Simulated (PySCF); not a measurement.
PySCF input (M06-2X/def2-TZVPD):

```python
from pyscf import gto, scf, dft

mol = gto.M(
    atom='''
    Mg   -0.00000000   -0.00000000   -0.73115577
    F     0.00000000    0.00000000    0.97487436
    ''',
    basis='def2-tzvpd',
    charge=1,
    spin=2,
    symmetry='C2v',
    verbose=4,
)

mf = dft.UKS(mol, xc='m062x').density_fit(auxbasis='def2-universal-jkfit')
mf.grids.level = 4
mf.conv_tol = 1e-9
mf.max_cycle = 100
mf.max_memory = 1500
mf.kernel()
if not mf.converged:
    mf = mf.newton()
    mf.kernel(mf.make_rdm1())
mf.analyze()
```

End of the output:

```
Extra cycle  E= -299.463367481169  delta_E= -1.71e-13  |g|= 3.18e-07  |ddm|= 2.86e-06
converged SCF energy = -299.463367481169  <S^2> = 2.002117  2S+1 = 3.001411
**** SCF Summaries ****
Total Energy =                        -299.463367481168746
Nuclear Repulsion Energy =              33.499489706761509
One-electron Energy =                 -478.644267051043016
Two-electron Energy =                  145.681409863112748
Two-electron Coulomb Energy =          172.317693789600412
DFT Exchange-Correlation Energy =      -26.636283926487664
HOMO-LUMO gap [eV] =                    -1.923313169997105
Wave-function symmetry = B2
alpha occupancy for each irrep:     A1   A2   B1   B2
                                     7    0    2    2
beta  occupancy for each irrep:     A1   A2   B1   B2
                                     6    0    2    1
**** MO energy ****
alpha MO #1 (A1 #1), energy= -47.8753677259192 occ= 1
alpha MO #2 (A1 #2), energy= -25.7022750726186 occ= 1
alpha MO #3 (A1 #3), energy= -3.62840237240433 occ= 1
alpha MO #4 (A1 #4), energy= -2.32151919270473 occ= 1
alpha MO #5 (B2 #1), energy= -2.31430036958405 occ= 1
alpha MO #6 (B1 #1), energy= -2.31369812101741 occ= 1
alpha MO #7 (A1 #5), energy= -1.7539352902694 occ= 1
alpha MO #8 (B2 #2), energy= -1.02308069932341 occ= 1
alpha MO #9 (A1 #6), energy= -0.970851550535812 occ= 1
alpha MO #10 (B1 #2), energy= -0.943916525172063 occ= 1
alpha MO #11 (A1 #7), energy= -0.460072250302538 occ= 1
alpha MO #12 (B2 #3), energy= -0.212574131438382 occ= 0
alpha MO #13 (B1 #3), energy= -0.208255071862056 occ= 0
alpha MO #14 (A1 #8), energy= -0.165093354562416 occ= 0
alpha MO #15 (A1 #9), energy= -0.0989607364439816 occ= 0
alpha MO #16 (B2 #4), energy= -0.0893481281762645 occ= 0
alpha MO #17 (B1 #4), energy= -0.0879352660636776 occ= 0
alpha MO #18 (A1 #10), energy= -0.0798643162528602 occ= 0
alpha MO #19 (B2 #5), energy= -0.0495812988862294 occ= 0
alpha MO #20 (B1 #5), energy= -0.0457397595122448 occ= 0
alpha MO #21 (A2 #1), energy= -0.045274208253918 occ= 0
alpha MO #22 (A1 #11), energy= -0.0452690794422844 occ= 0
alpha MO #23 (A1 #12), energy= -0.0200309553918439 occ= 0
alpha MO #24 (B2 #6), energy= 0.0278451655325584 occ= 0
alpha MO #25 (B1 #6), energy= 0.0309151814874067 occ= 0
alpha MO #26 (A1 #13), energy= 0.0549705961282427 occ= 0
alpha MO #27 (A1 #14), energy= 0.138891707452466 occ= 0
alpha MO #28 (B2 #7), energy= 0.171658247636411 occ= 0
alpha MO #29 (B1 #7), energy= 0.174902540782833 occ= 0
alpha MO #30 (A1 #15), energy= 0.221912585236105 occ= 0
alpha MO #31 (A2 #2), energy= 0.286125008586192 occ= 0
alpha MO #32 (A1 #16), energy= 0.286670807883027 occ= 0
alpha MO #33 (B2 #8), energy= 0.336152056998891 occ= 0
alpha MO #34 (B1 #8), energy= 0.344794811984739 occ= 0
alpha MO #35 (A1 #17), energy= 0.387576060147752 occ= 0
alpha MO #36 (A2 #3), energy= 0.389072319054648 occ= 0
alpha MO #37 (A1 #18), energy= 0.389107668711643 occ= 0
alpha MO #38 (B2 #9), energy= 0.449404612789582 occ= 0
alpha MO #39 (B1 #9), energy= 0.4603157937704 occ= 0
alpha MO #40 (A1 #19), energy= 0.566428065746138 occ= 0
alpha MO #41 (B2 #10), energy= 0.646127527494327 occ= 0
alpha MO #42 (B1 #10), energy= 0.649700808550216 occ= 0
alpha MO #43 (A1 #20), energy= 0.823443559689406 occ= 0
alpha MO #44 (A1 #21), energy= 0.849797537804083 occ= 0
alpha MO #45 (A1 #22), energy= 1.55527366873935 occ= 0
alpha MO #46 (B2 #11), energy= 1.63874619980227 occ= 0
alpha MO #47 (B1 #11), energy= 1.64048017751117 occ= 0
alpha MO #48 (A1 #23), energy= 1.89948307091992 occ= 0
alpha MO #49 (A2 #4), energy= 1.90186453978431 occ= 0
alpha MO #50 (B2 #12), energy= 1.93974695446752 occ= 0
alpha MO #51 (B1 #12), energy= 1.97403989227852 occ= 0
alpha MO #52 (A1 #24), energy= 2.21272813803947 occ= 0
alpha MO #53 (B2 #13), energy= 2.93687756393513 occ= 0
alpha MO #54 (B1 #13), energy= 2.99510254666066 occ= 0
alpha MO #55 (A1 #25), energy= 3.22524112307155 occ= 0
alpha MO #56 (A1 #26), energy= 3.63530014601935 occ= 0
alpha MO #57 (A1 #27), energy= 4.62019752132453 occ= 0
alpha MO #58 (A1 #28), energy= 6.29374956807559 occ= 0
alpha MO #59 (A2 #5), energy= 6.29380480514495 occ= 0
alpha MO #60 (B2 #14), energy= 6.30399312557936 occ= 0
alpha MO #61 (B1 #14), energy= 6.31041116286111 occ= 0
alpha MO #62 (A1 #29), energy= 6.376528995794 occ= 0
alpha MO #63 (B2 #15), energy= 6.45246012098661 occ= 0
alpha MO #64 (B1 #15), energy= 6.45494497960296 occ= 0
alpha MO #65 (A1 #30), energy= 6.46070670441114 occ= 0
alpha MO #66 (A2 #6), energy= 6.47060401747195 occ= 0
alpha MO #67 (B2 #16), energy= 6.51328411115696 occ= 0
alpha MO #68 (B1 #16), energy= 6.5597204669491 occ= 0
alpha MO #69 (A1 #31), energy= 6.57315039621193 occ= 0
alpha MO #70 (A1 #32), energy= 7.9708608272539 occ= 0
alpha MO #71 (A2 #7), energy= 7.98006476571276 occ= 0
alpha MO #72 (B2 #17), energy= 8.00784081359672 occ= 0
alpha MO #73 (B1 #17), energy= 8.07840617203833 occ= 0
alpha MO #74 (A1 #33), energy= 8.19047042331075 occ= 0
alpha MO #75 (A1 #34), energy= 56.6406520335302 occ= 0
beta  MO #1 (A1 #1), energy= -47.8706843565839 occ= 1
beta  MO #2 (A1 #2), energy= -25.6779773812343 occ= 1
beta  MO #3 (A1 #3), energy= -3.62049806971881 occ= 1
beta  MO #4 (A1 #4), energy= -2.31766548475843 occ= 1
beta  MO #5 (B2 #1), energy= -2.31222035751452 occ= 1
beta  MO #6 (B1 #1), energy= -2.31196348070636 occ= 1
beta  MO #7 (A1 #5), energy= -1.64484913615103 occ= 1
beta  MO #8 (A1 #6), energy= -0.925227574191098 occ= 1
beta  MO #9 (B1 #2), energy= -0.90308033612584 occ= 1
beta  MO #10 (B2 #2), energy= -0.530752706218437 occ= 0
beta  MO #11 (A1 #7), energy= -0.284208171014235 occ= 0
beta  MO #12 (B1 #3), energy= -0.157968255279892 occ= 0
beta  MO #13 (B2 #3), energy= -0.147923403522272 occ= 0
beta  MO #14 (A1 #8), energy= -0.109312737007805 occ= 0
beta  MO #15 (B1 #4), energy= -0.0321927327776002 occ= 0
beta  MO #16 (B2 #4), energy= -0.0238474969515501 occ= 0
beta  MO #17 (A1 #9), energy= -0.0225161448443149 occ= 0
beta  MO #18 (A1 #10), energy= 0.00805565686694625 occ= 0
beta  MO #19 (B1 #5), energy= 0.020016635244843 occ= 0
beta  MO #20 (B2 #5), energy= 0.0230756878774581 occ= 0
beta  MO #21 (A1 #11), energy= 0.0286862779325526 occ= 0
beta  MO #22 (A2 #1), energy= 0.0326063123351679 occ= 0
beta  MO #23 (A1 #12), energy= 0.0790978290766589 occ= 0
beta  MO #24 (A1 #13), energy= 0.138399530885017 occ= 0
beta  MO #25 (B1 #6), energy= 0.161457280325072 occ= 0
beta  MO #26 (B2 #6), energy= 0.162158696091548 occ= 0
beta  MO #27 (A1 #14), energy= 0.256923565446129 occ= 0
[...]
```

This state (charge 1, triplet) is run at the relaxed geometry of the species with charge 1 and multiplicity 1, and is a spin state other than that species' own.
